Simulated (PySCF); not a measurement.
# ³³S chemical shifts

- shieldings: GIAO PBE0/pcSseg-1
- structure optimised with GFN2-xTB
- run in PySCF 2.14.0 with density-fitted response routines
- a single conformation, relativity neglected, fast rotation and ring inversion assumed for equivalent nuclei, isolated molecule

Shieldings were converted by a linear fit to measured shifts: ³³S: δ = 158.28 − 0.937σ (rms 33.3 ppm, 20 shifts vs sulfate, solution or neat liquid). Occasional misses reach two or three times the rms, and more in compound classes unlike the fitted ones.

Task: Give the ³³S shifts of `CS[SiH2]F`, `O=C[C@@H]1CSSC[SiH2]1`, `CC(C)[C@H](CCS)[SiH2]O`, `CSC[C@@H]([SiH3])[C@H](C)CO`, `CC[S@@](=O)CC[C@@H](C)[SiH3]`.

Result: 
| compound | environment | δ (ppm) |
| --- | --- | --- |
| CS[SiH2]F | sulfur bonded to C, Si | -450 |
| [O:1]=[CH:2][C@@H:3]1[CH2:4][S:5][S:6][CH2:7][SiH2:8]1 | S5: disulfide sulfur | -266 |
| [O:1]=[CH:2][C@@H:3]1[CH2:4][S:5][S:6][CH2:7][SiH2:8]1 | S6: disulfide sulfur | -272 |
| CC(C)[C@H](CCS)[SiH2]O | thiol sulfur | -405 |
| CSC[C@@H]([SiH3])[C@H](C)CO | sulfide sulfur | -355 |
| CC[S@@](=O)CC[C@@H](C)[SiH3] | sulfoxide sulfur | -5 |

Task: Order these by ³³S shift, lowest first.
A. CO[Si@@H](S)CC(C)(C)C
B. CSC[C@@H]([SiH3])[C@@H](C)CO
C. CC(C)(C)CCS[SiH2]O
D. CC[SiH2][C@@H](C)C[S@@](C)=O
E. FC(F)(F)/C=C\[SiH2]S[SiH3]

Result: E (-622 ppm, sulfur bonded to 2 Si), A (-510 ppm, sulfur bonded to Si, H), C (-444 ppm, sulfur bonded to C, Si), B (-372 ppm, sulfide sulfur), D (-32 ppm, sulfoxide sulfur).

Run times: 10 timed runs behind this (PBE0/pcSseg-1 NMR shielding; inputs of 9 to 25 atoms) took 20 to 74 s of wall time each (median 62 s), on one thread of Arm Neoverse V1 or Intel Xeon 6975P-C (where recorded). Some hosts were shared with other jobs, which can slow a run.
